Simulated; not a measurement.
Values are calculated unless marked as measured or tabulated.
Species: Md XLIV. Configuration: [Kr] 4d10 4f12. Code: a radial shooting solver on a logarithmic mesh with Libxc functionals. Model: Dirac Kohn-Sham, PBE, spin-unpolarised, spherical densities, finite nucleus; open shells fill j = l - 1/2 first; Fermi nuclear charge, rms radius 5.89 fm (estimated from 0.836 A^(1/3) + 0.57 fm). Some entries of the table are withheld. Estimate them.

| orbital | occ. | eigenvalue (eV) | <r^2> (bohr^2) | <r> (bohr) |
|---|---|---|---|---|
| 1s1/2 | 2 | -147451.2 | 0.0001990 | 0.01181 |
| 2s1/2 | 2 | -29902.34 | (1) | 0.04864 |
| 2p1/2 | 2 | -29034.93 | 0.001932 | 0.03875 |
| 2p3/2 | 4 | -22869.81 | 0.003084 | 0.05028 |
| 3s1/2 | 2 | -8953.912 | 0.01864 | 0.1270 |
| 3p1/2 | 2 | -8547.956 | 0.01653 | (2) |
| 3p3/2 | 4 | -7084.169 | 0.02245 | (3) |
| 3d3/2 | 4 | -6448.204 | 0.01661 | 0.1190 |
| 3d5/2 | 6 | -6168.196 | 0.01815 | 0.1248 |
| 4s1/2 | 2 | -3502.505 | 0.08217 | 0.2696 |
| 4p1/2 | 2 | -3312.129 | 0.08042 | 0.2656 |
| 4p3/2 | 4 | -2892.554 | 0.1030 | 0.3013 |
| 4d3/2 | 4 | (4) | 0.09801 | 0.2921 |
| 4d5/2 | 6 | (5) | 0.1044 | 0.3018 |
| 4f5/2 | 6 | -2130.099 | 0.08894 | 0.2786 |
| 4f7/2 | 6 | -2107.555 | 0.09159 | 0.2830 |

Answer. 
(1) 2s1/2 <r^2> (bohr^2): 0.002879
(2) 3p1/2 <r> (bohr): 0.1185
(3) 3p3/2 <r> (bohr): 0.1389
(4) 4d3/2 eigenvalue (eV): -2593.489
(5) 4d5/2 eigenvalue (eV): -2516.922

Timing: the calculation behind this needed 0.1 s of wall time on one thread (processor not recorded).
